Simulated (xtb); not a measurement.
xtb input (GFN2-xTB):

```bash
xtb mol.xyz --gfn 2 --ohess tight --chrg 1 --uhf 0
```
mol.xyz:
```
13

N      1.24776703     1.00862491    -0.54634170
Si     0.00205342     0.16315667     0.12912684
N     -1.49537570     0.78684587    -0.28128707
N     -0.04668954    -1.50678257    -0.82542686
O      0.30288653    -0.49727022     1.50637788
H      2.18735094     1.09915700    -0.14930723
H      1.15165096     1.70641774    -1.27819381
H     -1.63419916     1.80616729    -0.47327914
H     -2.38118077     0.38660021     0.04715029
H     -0.76322799    -2.15851860    -0.46002251
H      0.84679475    -1.99260365    -0.66890706
H     -0.20969760    -1.36625907    -1.76589673
H      0.33068206    -0.02182139     2.38789944
```

Output:

```
           -------------------------------------------------
          |                Calculation Setup                |
           -------------------------------------------------

           -------------------------------------------------
          |                 G F N 2 - x T B                 |
           -------------------------------------------------

        Reference                      10.1021/acs.jctc.8b01176
      * Hamiltonian:
        H0-scaling (s, p, d)           1.850000    2.230000    2.230000
        zeta-weighting                 0.500000
      * Dispersion:
        s8                             2.700000
        a1                             0.520000
        a2                             5.000000
        s9                             5.000000
      * Repulsion:
        kExp                           1.500000    1.000000
        rExp                           1.000000
      * Coulomb:
        alpha                          2.000000
        third order                    shell-resolved
        anisotropic                    true
        a3                             3.000000
        a5                             4.000000
        cn-shift                       1.200000
        cn-exp                         4.000000
        max-rad                        5.000000

          ...................................................
          :                      SETUP                      :
          :.................................................:
          :  # basis functions                  34          :
          :  # atomic orbitals                  33          :
          :  # shells                           19          :
          :  # electrons                        32          :
          :  max. iterations                   250          :
          :  Hamiltonian                  GFN2-xTB          :
          :  restarted?                      false          :
          :  GBSA solvation                  false          :
          :  PC potential                    false          :
          :  electronic temp.          300.0000000     K    :
          :  accuracy                    1.0000000          :
          :  -> integral cutoff          0.2500000E+02      :
          :  -> integral neglect         0.1000000E-07      :
          :  -> SCF convergence          0.1000000E-05 Eh   :
          :  -> wf. convergence          0.1000000E-03 e    :
          :  Broyden damping             0.4000000          :
          :  net charge                          1          :
          :  unpaired electrons                  0          :
          ...................................................

 iter      E             dE          RMSdq      gap      omega  full diag
   1    -18.4754232 -0.184754E+02  0.528E+00    7.36       0.0  T
   2    -18.5247890 -0.493658E-01  0.373E+00    7.39       1.0  T
   3    -18.5300813 -0.529232E-02  0.264E+00    7.00       1.0  T
   4    -18.5217643  0.831706E-02  0.105E+00    7.41       1.0  T
   5    -18.5313819 -0.961769E-02  0.594E-01    6.98       1.0  T
   6    -18.5319036 -0.521701E-03  0.115E-01    7.15       1.0  T
[...]
   1 H    7 N           7     1.0112978     1.0186212     1.0053174
   1 H    8 O           1     0.9538366     0.9538366     0.9538366
   7 N   14 Si          2     1.6952030     1.6952729     1.6951331
   8 O   14 Si          1     1.6009379     1.6009379     1.6009379

           -------------------------------------------------
          |               Frequency Printout                |
           -------------------------------------------------
 projected vibrational frequencies (cm⁻¹)
eigval :       -0.00    -0.00    -0.00     0.00     0.00     0.00
eigval :       39.44    89.21   125.52   155.21   218.84   248.20
eigval :      256.14   287.03   328.53   404.36   411.14   506.91
eigval :      685.86   691.02   757.17   767.39   795.35   829.68
eigval :     1048.86  1051.74  1315.00  1456.58  1462.86  1478.79
eigval :     1485.20  3379.20  3382.24  3398.57  3483.10  3484.18
eigval :     3520.82  3524.75  3658.91
 reduced masses (amu)
   1: 12.33   2: 13.43   3: 16.16   4: 15.78   5: 12.71   6: 17.02   7:  1.28   8:  2.09
   9:  7.86  10: 12.12  11: 12.71  12: 14.83  13:  7.34  14: 15.39  15:  2.43  16:  3.42
  17:  9.32  18:  9.84  19:  3.24  20:  3.11  21:  3.33  22:  4.41  23:  4.22  24: 12.71
  25: 18.78  26: 20.16  27:  3.00  28:  1.75  29:  1.74  30:  2.84  31:  2.54  32:  2.05
  33:  1.48  34:  1.84  35:  1.59  36:  1.66  37:  2.08  38:  2.02  39:  1.89
 IR intensities (km·mol⁻¹)
   1:  0.09   2:  7.77   3: 10.59   4:  3.98   5:  1.41   6:  9.70   7:  0.38   8: 18.09
   9: 18.91  10:  0.39  11: 20.68  12: 19.67  13:  2.99  14: 96.42  15:142.31  16: 61.53
  17: 46.42  18:352.05  19: 25.44  20: 70.62  21: 67.15  22:312.03  23: 61.74  24: 82.49
Molecule has no symmetry elements
It seems to be the C1 point group
  25:251.21  26:336.48  27:284.24  28: 52.77  29: 70.47  30:163.35  31: 75.46  32: 46.60
  33: 51.92  34: 42.95  35: 83.39  36: 13.17  37:  0.45  38: 39.57  39: 99.71
 Raman intensities (Ä⁴*amu⁻¹)
   1:  0.00   2:  0.00   3:  0.00   4:  0.00   5:  0.00   6:  0.00   7:  0.00   8:  0.00
   9:  0.00  10:  0.00  11:  0.00  12:  0.00  13:  0.00  14:  0.00  15:  0.00  16:  0.00
  17:  0.00  18:  0.00  19:  0.00  20:  0.00  21:  0.00  22:  0.00  23:  0.00  24:  0.00
  25:  0.00  26:  0.00  27:  0.00  28:  0.00  29:  0.00  30:  0.00  31:  0.00  32:  0.00
  33:  0.00  34:  0.00  35:  0.00  36:  0.00  37:  0.00  38:  0.00  39:  0.00
 output can be read by thermo (or use thermo option).
 writing <g98.out> molden fake output.
 recommended (thermochemical) frequency scaling factor: 1.0
           -------------------------------------------------
          |             Thermodynamic Functions             |
           -------------------------------------------------

c1  symmetry found (for desy threshold:  0.10E+00) used in thermo

          ...................................................
          :                      SETUP                      :
          :.................................................:
          :  # frequencies                          33      :
          :  # imaginary freq.                       0      :
          :  linear?                             false      :
          :  only rotor calc.                    false      :
          :  symmetry                               c1      :
          :  rotational number                       1      :
          :  scaling factor                  1.0000000      :
          :  rotor cutoff                   50.0000000 cm⁻¹ :
          :  imag. cutoff                  -20.0000000 cm⁻¹ :
          :.................................................:

    mode    ω/cm⁻¹     T·S(HO)/kcal·mol⁻¹    T·S(FR)/kcal·mol⁻¹   T·S(vib)
   ------------------------------------------------------------------------
       1     39.44    -1.57638 ( 27.90%)    -1.12599 ( 72.10%)    -1.25165
       2     89.21    -1.09642 ( 91.02%)    -0.88466 (  8.98%)    -1.07740
       3    125.52    -0.89850 ( 97.54%)    -0.78361 (  2.46%)    -0.89568
       4    155.21    -0.77739 ( 98.93%)    -0.72076 (  1.07%)    -0.77678
       5    218.84    -0.58697 ( 99.73%)    -0.61905 (  0.27%)    -0.58706
       6    248.20    -0.51977 ( 99.84%)    -0.58177 (  0.16%)    -0.51987
       7    256.14    -0.50326 ( 99.86%)    -0.57245 (  0.14%)    -0.50336
       8    287.03    -0.44466 ( 99.91%)    -0.53873 (  0.09%)    -0.44475
   ------------------------------------------------------------------------

   temp. (K)  partition function   enthalpy   heat capacity  entropy
                                   cal/mol     cal/K/mol   cal/K/mol   J/K/mol
 298.15  VIB   635.                 4227.025     25.233     25.841
         ROT  0.132E+06              888.752      2.981     26.413
         INT  0.839E+08             5115.778     28.213     52.254
         TR   0.884E+27             1481.254      4.968     39.521
         TOT                        6597.0317    33.1816    91.7749   383.9861

       T/K    H(0)-H(T)+PV         H(T)/Eh          T*S/Eh         G(T)/Eh
   ------------------------------------------------------------------------
    298.15    0.105130E-01    0.112411E+00    0.436052E-01    0.688053E-01
   ------------------------------------------------------------------------

         :::::::::::::::::::::::::::::::::::::::::::::::::::::
         ::                  THERMODYNAMIC                  ::
         :::::::::::::::::::::::::::::::::::::::::::::::::::::
         :: total free energy         -18.259021925102 Eh   ::
         ::.................................................::
         :: total energy              -18.327827233395 Eh   ::
         :: zero point energy           0.101897472956 Eh   ::
         :: G(RRHO) w/o ZPVE           -0.033092164662 Eh   ::
         :: G(RRHO) contrib.            0.068805308293 Eh   ::
         :::::::::::::::::::::::::::::::::::::::::::::::::::::
Note: The following floating-point exceptions are signalling: IEEE_INVALID_FLAG IEEE_UNDERFLOW_FLAG IEEE_DENORMAL
normal termination of xtb

optimized geometry written to: xtbopt.xyz

           -------------------------------------------------
          | TOTAL ENERGY              -18.327827233395 Eh   |
          | TOTAL ENTHALPY            -18.215416721212 Eh   |
          | TOTAL FREE ENERGY         -18.259021925102 Eh   |
          | GRADIENT NORM               0.000217269983 Eh/α |
          | HOMO-LUMO GAP               6.849065000695 eV   |
           -------------------------------------------------

------------------------------------------------------------------------
------------------------------------------------------------------------
 total:
 SCF:
 ANC optimizer:
 analytical hessian:
```

It need not be the lowest isomer of its formula.
